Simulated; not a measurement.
Compare A (`CCC1=CCCC1`) with its isomer B (`CC1=CCCCC1`).

Calculated with an electronic-structure code (gas phase, PBE0-D4/def2-TZVP geometries, no zero-point term in ΔE). CCSD(T)/CBS is the MP2 limit (def2-TZVPP, def2-QZVPP) plus CCSD(T) − MP2 in def2-TZVPP, frozen cores. DFT in def2-TZVPP. B3LYP here is the variant with VWN-RPA as its local correlation; programs differ in this. One conformer a species, not always the lowest.

Problem. Which is lower in electronic energy at CCSD(T)/CBS, and by how much? (An estimate is asked.)

Solution. The program gave: B, by 4.7 kcal/mol.

Problem. Give E(B) − E(A) in kcal/mol with CCSD/def2-TZVPP, B3LYP-D4, ωB97M-V, B2PLYP, MP2/def2-TZVPP, PBE-D4, HF/def2-TZVPP. (An estimate is asked.)

Solution. The program gave: CCSD/def2-TZVPP -4.6, B3LYP-D4 -5.0, ωB97M-V -4.7, B2PLYP -4.4, MP2/def2-TZVPP -4.4, PBE-D4 -4.6, HF/def2-TZVPP -4.2. None reverses the order clearly.

Largest T1 diagnostic: 0.010.

The D4 term adds −0.7 kcal/mol with B3LYP and −0.4 kcal/mol with PBE0; it sums over pairs of atoms, weighted by their polarisabilities, and B3LYP, whose exchange is more repulsive, gets the larger term.

Wall-clock times of runs on species here (19 atoms): PBE0-D4/def2-TZVPP single point (2 runs), 3.2 to 9.5 s each; PBE0-D4/def2-TZVP relaxation (2 runs), 18 to 21 s each. They ran on one NVIDIA H100 GPU, with 2 threads of AMD EPYC 7R13. The hosts and some GPUs were shared, so the times are rough. The program was a development build.
